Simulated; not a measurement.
Values are calculated unless marked as measured or tabulated.
Dispersion coefficients C6 (hartree bohr^6) between ground-configuration atoms and ions, from the Casimir-Polder integral (3/pi) of alpha_A(iw) alpha_B(iw). Code: a radial shooting solver on a logarithmic mesh with Libxc functionals. Model: scalar-relativistic Kohn-Sham, LDA (Slater exchange, VWN5 correlation), spin-unpolarised, spherical densities, finite nucleus; Fermi nuclear charge, rms radius of each element as measured or else 0.836 A^(1/3) + 0.57 fm. Response by self-consistent Sternheimer equations with the Hartree and adiabatic LDA kernel, the relativistic mass of each level held fixed and spin-orbit coupling left out. For heavy and open-shell atoms this level of theory can miss by tens of per cent.

\begin{tabular}{lrrrrrrr}
C6 & F3+ & In & Zn & Li & Rb2+ & Hs+ & Co+ \\ \hline
F3+ & 0.8127 &  &  &  &  &  &  \\
In & 18.25 & 765.7 &  &  &  &  &  \\
Zn & 11.32 & 439.6 & 257.4 &  &  &  &  \\
Li & 13.93 & 852.9 & 456.1 & 1186 &  &  &  \\
Rb2+ & 5.085 & 128.4 & 79.16 & 102.8 & 33.18 &  &  \\
Hs+ & 14.47 & 442.3 & 267.1 & 399.5 & 97.35 & 304.0 &  \\
Co+ & 5.176 & 156.9 & 94.28 & 144.3 & 34.45 & 107.2 & 37.97 \\
\end{tabular}

Static polarisabilities (bohr^3): F3+ ([He] 2s2 2p2) 0.8848, In ([Kr] 4d10 5s2 5p1) 76.56, Zn ([Ar] 3d10 4s2) 36.15, Li ([He] 2s1) 146.2, Rb2+ ([Ar] 3d10 4s2 4p5) 6.655, Hs+ ([Rn] 5f14 6d5 7s2) 28.15, Co+ ([Ar] 3d8) 10.51. The combination rule 2 Ca Cb / ((alpha_b/alpha_a) Ca + (alpha_a/alpha_b) Cb) gives 75.04 for Rb2+-Zn, against 79.16 from the integral.

Timing: 7 timed runs behind this needed 0.08 to 2.8 s of wall time each (median 0.38 s), on one thread (processor not recorded).
